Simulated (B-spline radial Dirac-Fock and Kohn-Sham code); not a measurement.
## Compton profile of Bk⁶¹⁺

System: the Bk⁶¹⁺ ion, [Ar] 3d10 4s2 4p6.

Input of the calculation (task.json; shells as n, l, electrons):

```json
{"items": [{
  "Z": 97,
  "q": 61,
  "cfg": [[1, 0, 2], [2, 0, 2], [2, 1, 6], [3, 0, 2], [3, 1, 6], [3, 2, 10], [4, 0, 2], [4, 1, 6]],
  "A": 247,
  "rrms": 5.8153,
  "do": ["scatter"],
  "s": [0.0, 0.05, 0.1, 0.15, 0.2, 0.25, 0.3, 0.35, 0.4, 0.45, 0.5, 0.6, 0.7, 0.8, 0.9, 1.0, 1.1, 1.2, 1.4, 1.6, 1.8, 2.0, 2.5, 3.0, 3.5, 4.0, 5.0, 6.0],
  "pz": [0, 0.1, 0.14, 0.2, 0.28, 0.39, 0.55, 0.77, 1.1, 1.5, 2.1, 3.0, 4.2, 5.9, 8.2, 12.0, 16.0, 23.0, 32.0, 45.0, 63.0],
  "hv_scatter": [1000, 5000, 8047.8, 10000, 17479.3, 20000, 50000, 500000]
}]}
```

Launch: `python xray_run.py task.json out`

Method: the impulse approximation on configuration-average Dirac-Fock orbitals. Computed with a radial atomic solver. pz is in atomic units of momentum; subshell profiles are per electron, for a selection of subshells; open shells are spread over both j values by their weights.

```csv
pz,J total,J 2p3/2,J 3p3/2,J 3d5/2,J 4p3/2
0,1.214,0.0143,0.0343,0.0229,0.0617
0.55,1.211,0.0143,0.0343,0.0229,0.0617
0.77,1.208,0.0143,0.0343,0.0229,0.0617
1.1,1.202,0.0143,0.0343,0.0229,0.0616
1.5,1.191,0.0143,0.0343,0.0229,0.0615
2.1,1.169,0.0143,0.0343,0.0229,0.0608
3,1.121,0.0143,0.0342,0.0229,0.0586
4.2,1.034,0.0143,0.0337,0.0229,0.0521
5.9,0.8865,0.0143,0.0323,0.0228,0.0373
8.2,0.7041,0.0142,0.0284,0.0225,0.0175
12,0.5234,0.0138,0.0186,0.0205,0.00671
16,0.3925,0.0130,0.00911,0.0165,0.00609
23,0.2141,0.0106,0.00225,0.00858,0.00177
32,0.1068,0.00703,0.00160,0.00280,0.000499
45,0.04737,0.00321,0.00111,0.000504,0.000402
63,0.01941,0.000971,0.000372,5.75e-05,0.000143
```

J(0) = 1.214. The 4p3/2 subshell gives the largest part, 20 %.

Mean momentum ⟨p⟩ by subshell (a.u.): 1s1/2 124, 2s1/2 44.0, 2p1/2 56.7, 2p3/2 44.1, 3s1/2 22.0, 3p1/2 26.1, 3p3/2 22.4, 3d3/2 26.7, 3d5/2 25.7, 4s1/2 13.5, 4p1/2 15.1, 4p3/2 13.7.
